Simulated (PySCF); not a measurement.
PySCF job for B(H)(Me)2(PH3) (C2H10BP), SMILES CBC.P (of its parts, which are bonded in the computed structure), neutral, multiplicity 1, PBE/def2-TZVP. Coordinates come from a B3LYP-D3(BJ)/def2-SVP optimisation. The structure was generated by enumeration; whether it is a known compound was not checked.

```python
import numpy as np
from pyscf import gto, scf, dft, lo
from pyscf.data import radii
from pyscf.prop.polarizability import rks as pol

mol = gto.M(
    atom='''
    B    -0.59245738    0.46591597    0.00000000
    H    -0.43774568    1.68739559   -0.00000000
    C    -1.21654274   -0.11808198    1.37536412
    H    -2.27184243    0.20422397    1.43312279
    H    -0.72939594    0.24947513    2.29548970
    H    -1.22753124   -1.22241866    1.41945285
    C    -1.21654274   -0.11808198   -1.37536412
    H    -2.27184244    0.20422398   -1.43312278
    H    -1.22753125   -1.22241866   -1.41945285
    H    -0.72939595    0.24947514   -2.29548969
    P     1.36072805   -0.03421080   -0.00000000
    H     2.14936630    0.42624744   -1.08412159
    H     1.74643129   -1.40188556   -0.00000002
    H     2.14936631    0.42624743    1.08412159
    ''',
    basis='def2-TZVP',
    charge=0,
    spin=0,
    symmetry=True,
    max_memory=1600,
    verbose=4,
)
mf = dft.RKS(mol, xc='pbe').density_fit(auxbasis='def2-universal-jkfit')
mf.grids.level = 3
mf.conv_tol = 1e-10
mf.max_cycle = 100
mf.kernel()
mf.analyze()

# [left out here: the lines that compute and print the populations, bond orders and multipoles]
```

Output:

```
PySCF version 2.14.0

[INPUT] verbose = 4
[INPUT] num. atoms = 14
[INPUT] num. electrons = 42
[INPUT] charge = 0
[INPUT] spin (= nelec alpha-beta = 2S) = 0
[INPUT] symmetry True subgroup None
[INPUT] Mole.unit = angstrom
[INPUT] Symbol           X                Y                Z      unit          X                Y                Z       unit  Magmom
[INPUT]  1 B     -0.592457380000   0.465915970000   0.000000000000 AA   -1.119582188677   0.880453580361   0.000000000000 Bohr   0.0
[INPUT]  2 H     -0.437745680000   1.687395590000   0.000000000000 AA   -0.827219447411   3.188715528899   0.000000000000 Bohr   0.0
[INPUT]  3 C     -1.216542740000  -0.118081980000   1.375364120000 AA   -2.298932597428  -0.223142602446   2.599061508353 Bohr   0.0
[INPUT]  4 H     -2.271842430000   0.204223970000   1.433122790000 AA   -4.293159990866   0.385927371371   2.708209575973 Bohr   0.0
[INPUT]  5 H     -0.729395940000   0.249475130000   2.295489700000 AA   -1.378358562970   0.471439670590   4.337846854760 Bohr   0.0
[INPUT]  6 H     -1.227531240000  -1.222418660000   1.419452850000 AA   -2.319697852948  -2.310036476958   2.682377133233 Bohr   0.0
[INPUT]  7 C     -1.216542740000  -0.118081980000  -1.375364120000 AA   -2.298932597428  -0.223142602446  -2.599061508353 Bohr   0.0
[INPUT]  8 H     -2.271842440000   0.204223980000  -1.433122780000 AA   -4.293160009764   0.385927390269  -2.708209557075 Bohr   0.0
[INPUT]  9 H     -1.227531250000  -1.222418660000  -1.419452850000 AA   -2.319697871845  -2.310036476958  -2.682377133233 Bohr   0.0
[INPUT] 10 H     -0.729395950000   0.249475140000  -2.295489690000 AA   -1.378358581867   0.471439689488  -4.337846835863 Bohr   0.0
[INPUT] 11 P      1.360728050000  -0.034210800000   0.000000000000 AA    2.571403344513  -0.064649042502   0.000000000000 Bohr   0.0
[INPUT] 12 H      2.149366300000   0.426247440000  -1.084121590000 AA    4.061713648370   0.805490922897  -2.048692890828 Bohr   0.0
[...]
MO #159 (A" #66), energy= 3.13954890255173 occ= 0
MO #160 (A' #94), energy= 3.1484792897598 occ= 0
MO #161 (A" #67), energy= 3.16956489700921 occ= 0
MO #162 (A' #95), energy= 3.1744107664163 occ= 0
MO #163 (A' #96), energy= 3.23026995501885 occ= 0
MO #164 (A" #68), energy= 3.26346207974168 occ= 0
MO #165 (A' #97), energy= 3.30475157335349 occ= 0
MO #166 (A" #69), energy= 3.4494449522932 occ= 0
MO #167 (A" #70), energy= 3.47001603262156 occ= 0
MO #168 (A' #98), energy= 3.47528975699717 occ= 0
MO #169 (A" #71), energy= 3.50076453740599 occ= 0
MO #170 (A' #99), energy= 3.51416434441051 occ= 0
MO #171 (A' #100), energy= 3.60404936036738 occ= 0
MO #172 (A' #101), energy= 3.66429554517664 occ= 0
MO #173 (A" #72), energy= 3.68133460264144 occ= 0
MO #174 (A" #73), energy= 3.71083241256455 occ= 0
MO #175 (A' #102), energy= 3.73942240576026 occ= 0
MO #176 (A" #74), energy= 3.78123260999603 occ= 0
MO #177 (A' #103), energy= 3.79853935160795 occ= 0
MO #178 (A' #104), energy= 4.22283810052311 occ= 0
MO #179 (A" #75), energy= 4.25176764871214 occ= 0
MO #180 (A' #105), energy= 4.26951274340778 occ= 0
MO #181 (A" #76), energy= 4.27795223699774 occ= 0
MO #182 (A' #106), energy= 4.32427377640097 occ= 0
MO #183 (A" #77), energy= 4.33627148327724 occ= 0
MO #184 (A' #107), energy= 7.18854324904272 occ= 0
MO #185 (A" #78), energy= 7.21222413808148 occ= 0
MO #186 (A' #108), energy= 7.5420311666168 occ= 0
MO #187 (A' #109), energy= 14.3863042329987 occ= 0
MO #188 (A' #110), energy= 14.6970686462787 occ= 0
MO #189 (A" #79), energy= 22.1074787238751 occ= 0
MO #190 (A' #111), energy= 22.1095313839656 occ= 0
 ** Mulliken pop on meta-lowdin orthogonal AOs  **
 ** Mulliken pop  **
pop of  0 B 1s            1.99960
pop of  0 B 2s            0.83150
pop of  0 B 3s            0.00193
pop of  0 B 4s            0.00016
pop of  0 B 5s            0.00017
pop of  0 B 2px           0.62823
pop of  0 B 2py           0.91195
pop of  0 B 2pz           0.84357
pop of  0 B 3px           0.00397
pop of  0 B 3py           0.00282
pop of  0 B 3pz           0.00351
pop of  0 B 4px           0.00040
pop of  0 B 4py           0.00025
pop of  0 B 4pz           0.00015
pop of  0 B 3dxy          0.00155
pop of  0 B 3dyz          0.00147
pop of  0 B 3dz^2         0.00132
pop of  0 B 3dxz          0.00024
pop of  0 B 3dx2-y2       0.00092
pop of  0 B 4dxy          0.00045
pop of  0 B 4dyz          0.00014
pop of  0 B 4dz^2         0.00021
pop of  0 B 4dxz          0.00044
pop of  0 B 4dx2-y2       0.00038
pop of  0 B 4f-3          0.00058
pop of  0 B 4f-2          0.00012
pop of  0 B 4f-1          0.00049
pop of  0 B 4f+0          0.00007
pop of  0 B 4f+1          0.00054
pop of  0 B 4f+2          0.00015
pop of  0 B 4f+3          0.00009
pop of  1 H 1s            1.00182
pop of  1 H 2s            0.00250
pop of  1 H 3s            0.00087
pop of  1 H 2px           0.00008
pop of  1 H 2py           0.00059
pop of  1 H 2pz           0.00005
pop of  2 C 1s            1.99985
pop of  2 C 2s            1.04316
pop of  2 C 3s            0.00178
pop of  2 C 4s            0.00097
pop of  2 C 5s            0.00004
pop of  2 C 2px           1.12814
pop of  2 C 2py           1.11034
pop of  2 C 2pz           1.14513
pop of  2 C 3px           0.00177
pop of  2 C 3py           0.00147
pop of  2 C 3pz           0.00120
pop of  2 C 4px           0.00060
pop of  2 C 4py           0.00036
pop of  2 C 4pz           0.00057
pop of  2 C 3dxy          0.00019
pop of  2 C 3dyz          0.00020
pop of  2 C 3dz^2         0.00052
pop of  2 C 3dxz          0.00036
pop of  2 C 3dx2-y2       0.00086
pop of  2 C 4dxy          0.00008
pop of  2 C 4dyz          0.00017
pop of  2 C 4dz^2         0.00040
pop of  2 C 4dxz          0.00010
pop of  2 C 4dx2-y2       0.00029
pop of  2 C 4f-3          0.00061
pop of  2 C 4f-2          0.00002
pop of  2 C 4f-1          0.00046
pop of  2 C 4f+0          0.00002
pop of  2 C 4f+1          0.00065
pop of  2 C 4f+2          0.00001
pop of  2 C 4f+3          0.00009
pop of  3 H 1s            0.87089
pop of  3 H 2s            0.00348
pop of  3 H 3s            0.00220
pop of  3 H 2px           0.00046
pop of  3 H 2py           0.00011
pop of  3 H 2pz           0.00011
pop of  4 H 1s            0.89302
pop of  4 H 2s            0.00324
pop of  4 H 3s            0.00205
pop of  4 H 2px           0.00016
pop of  4 H 2py           0.00014
pop of  4 H 2pz           0.00043
pop of  5 H 1s            0.89628
pop of  5 H 2s            0.00340
pop of  5 H 3s            0.00212
pop of  5 H 2px           0.00010
pop of  5 H 2py           0.00053
pop of  5 H 2pz           0.00011
pop of  6 C 1s            1.99985
pop of  6 C 2s            1.04316
pop of  6 C 3s            0.00178
pop of  6 C 4s            0.00097
pop of  6 C 5s            0.00004
pop of  6 C 2px           1.12814
pop of  6 C 2py           1.11034
pop of  6 C 2pz           1.14513
pop of  6 C 3px           0.00177
pop of  6 C 3py           0.00147
pop of  6 C 3pz           0.00120
pop of  6 C 4px           0.00060
pop of  6 C 4py           0.00036
pop of  6 C 4pz           0.00057
pop of  6 C 3dxy          0.00019
pop of  6 C 3dyz          0.00020
pop of  6 C 3dz^2         0.00052
pop of  6 C 3dxz          0.00036
pop of  6 C 3dx2-y2       0.00086
pop of  6 C 4dxy          0.00008
pop of  6 C 4dyz          0.00017
pop of  6 C 4dz^2         0.00040
pop of  6 C 4dxz          0.00010
pop of  6 C 4dx2-y2       0.00029
pop of  6 C 4f-3          0.00061
pop of  6 C 4f-2          0.00002
pop of  6 C 4f-1          0.00046
pop of  6 C 4f+0          0.00002
pop of  6 C 4f+1          0.00065
pop of  6 C 4f+2          0.00001
pop of  6 C 4f+3          0.00009
pop of  7 H 1s            0.87089
pop of  7 H 2s            0.00348
pop of  7 H 3s            0.00220
pop of  7 H 2px           0.00046
pop of  7 H 2py           0.00011
pop of  7 H 2pz           0.00011
pop of  8 H 1s            0.89628
pop of  8 H 2s            0.00340
pop of  8 H 3s            0.00212
pop of  8 H 2px           0.00010
pop of  8 H 2py           0.00053
pop of  8 H 2pz           0.00011
pop of  9 H 1s            0.89302
pop of  9 H 2s            0.00324
pop of  9 H 3s            0.00205
pop of  9 H 2px           0.00016
pop of  9 H 2py           0.00014
pop of  9 H 2pz           0.00043
pop of  10 P 1s           1.99996
pop of  10 P 2s           1.99683
pop of  10 P 3s           1.39413
pop of  10 P 4s           0.00397
pop of  10 P 5s           0.00023
pop of  10 P 2px          1.99979
pop of  10 P 2py          1.99976
pop of  10 P 2pz          1.99976
pop of  10 P 3px          1.18534
pop of  10 P 3py          0.98349
pop of  10 P 3pz          0.97070
pop of  10 P 4px          0.00527
pop of  10 P 4py          0.00917
pop of  10 P 4pz          0.00880
pop of  10 P 5px          0.00036
pop of  10 P 5py          0.00074
pop of  10 P 5pz          0.00070
pop of  10 P 6px          0.00016
pop of  10 P 6py          0.00014
pop of  10 P 6pz          0.00014
pop of  10 P 3dxy         0.00578
pop of  10 P 3dyz         0.00192
pop of  10 P 3dz^2        0.00389
pop of  10 P 3dxz         0.01083
pop of  10 P 3dx2-y2      0.00638
pop of  10 P 4dxy         0.00127
pop of  10 P 4dyz         0.00048
pop of  10 P 4dz^2        0.00081
pop of  10 P 4dxz         0.00263
pop of  10 P 4dx2-y2      0.00116
pop of  10 P 4f-3         0.00062
pop of  10 P 4f-2         0.00012
pop of  10 P 4f-1         0.00061
pop of  10 P 4f+0         0.00003
pop of  10 P 4f+1         0.00093
pop of  10 P 4f+2         0.00012
pop of  10 P 4f+3         0.00054
pop of  11 H 1s           0.95782
pop of  11 H 2s           0.00696
pop of  11 H 3s           0.00122
pop of  11 H 2px          0.00130
pop of  11 H 2py          0.00054
pop of  11 H 2pz          0.00250
pop of  12 H 1s           0.96720
pop of  12 H 2s           0.00701
pop of  12 H 3s           0.00137
pop of  12 H 2px          0.00043
pop of  12 H 2py          0.00392
pop of  12 H 2pz          0.00006
pop of  13 H 1s           0.95782
pop of  13 H 2s           0.00696
pop of  13 H 3s           0.00122
pop of  13 H 2px          0.00130
pop of  13 H 2py          0.00054
pop of  13 H 2pz          0.00250
 [note: PySCF takes these on meta-Lowdin orbitals]
 ** Mulliken atomic charges  **
charge of    0B =     -0.23740
charge of    1H =     -0.00591
charge of    2C =     -0.44040
charge of    3H =      0.12275
charge of    4H =      0.10096
charge of    5H =      0.09747
charge of    6C =     -0.44040
charge of    7H =      0.12275
charge of    8H =      0.09747
charge of    9H =      0.10096
charge of   10P =      0.40241
charge of   11H =      0.02966
charge of   12H =      0.02001
charge of   13H =      0.02966
Dipole moment(X, Y, Z, Debye):  3.25406, -0.85615,  0.00000
Mulliken charges [-0.0725 -0.0101 -0.4298  0.1214  0.1012  0.1009 -0.4298  0.1214  0.1009
  0.1012  0.0044  0.0993  0.0921  0.0993] spin [0. 0. 0. 0. 0. 0. 0. 0. 0. 0. 0. 0. 0. 0.]
lowdin charges [-1.0021  0.0917 -0.3154  0.1451  0.1273  0.1269 -0.3154  0.1451  0.1269
  0.1273  0.6444  0.0348  0.0288  0.0348] spin [0. 0. 0. 0. 0. 0. 0. 0. 0. 0. 0. 0. 0. 0.]
meta_lowdin charges [-0.2374 -0.0059 -0.4404  0.1228  0.101   0.0975 -0.4404  0.1228  0.0975
  0.101   0.4024  0.0297  0.02    0.0297] spin [0. 0. 0. 0. 0. 0. 0. 0. 0. 0. 0. 0. 0. 0.]
IAO charges [-0.2236 -0.004  -0.5517  0.1513  0.1292  0.1256 -0.5517  0.1513  0.1256
  0.1292  0.5084  0.0067 -0.0033  0.0067] spin [0. 0. 0. 0. 0. 0. 0. 0. 0. 0. 0. 0. 0. 0.]
bond order B1-H2: Mayer 0.927, Wiberg (Lowdin) 0.797
bond order B1-C3: Mayer 0.980, Wiberg (Lowdin) 1.275
bond order B1-H4: Mayer 0.008, Wiberg (Lowdin) 0.118
bond order C3-H4: Mayer 0.949, Wiberg (Lowdin) 0.859
bond order B1-H5: Mayer 0.004, Wiberg (Lowdin) 0.104
bond order C3-H5: Mayer 0.959, Wiberg (Lowdin) 0.885
bond order B1-H6: Mayer 0.016, Wiberg (Lowdin) 0.106
bond order C3-H6: Mayer 0.949, Wiberg (Lowdin) 0.883
bond order B1-C7: Mayer 0.980, Wiberg (Lowdin) 1.275
bond order C3-C7: Mayer -0.029, Wiberg (Lowdin) 0.116
bond order B1-H8: Mayer 0.008, Wiberg (Lowdin) 0.118
bond order C7-H8: Mayer 0.949, Wiberg (Lowdin) 0.859
bond order B1-H9: Mayer 0.016, Wiberg (Lowdin) 0.106
bond order C7-H9: Mayer 0.949, Wiberg (Lowdin) 0.883
bond order B1-H10: Mayer 0.004, Wiberg (Lowdin) 0.104
bond order C7-H10: Mayer 0.959, Wiberg (Lowdin) 0.885
bond order B1-P11: Mayer 0.717, Wiberg (Lowdin) 1.153
bond order C3-P11: Mayer 0.017, Wiberg (Lowdin) 0.145
bond order C7-P11: Mayer 0.017, Wiberg (Lowdin) 0.145
bond order P11-H12: Mayer 0.942, Wiberg (Lowdin) 0.958
bond order P11-H13: Mayer 0.927, Wiberg (Lowdin) 0.957
bond order P11-H14: Mayer 0.942, Wiberg (Lowdin) 0.958
dipole / D [ 3.2541 -0.8561  0.    ] traceless quadrupole (Buckingham) / D A [[ 4.1341  0.1075  0.    ]
 [ 0.1075 -1.7912 -0.    ]
 [ 0.     -0.     -2.3429]]
ESP charges [ 0.7779 -0.2813 -0.7446  0.1434  0.1249  0.134  -0.7446  0.1434  0.134
  0.1249  0.0047  0.0622  0.0589  0.0622]
Isotropic polarizability 73.0925885016
Polarizability anisotropy 20.260879359
```

The run converged. Polarizabilities are in bohr³. The printed anisotropy uses only the diagonal elements of the tensor; it leaves out the xy element (-1.95 bohr³), so it is slightly below the rotation-invariant value.
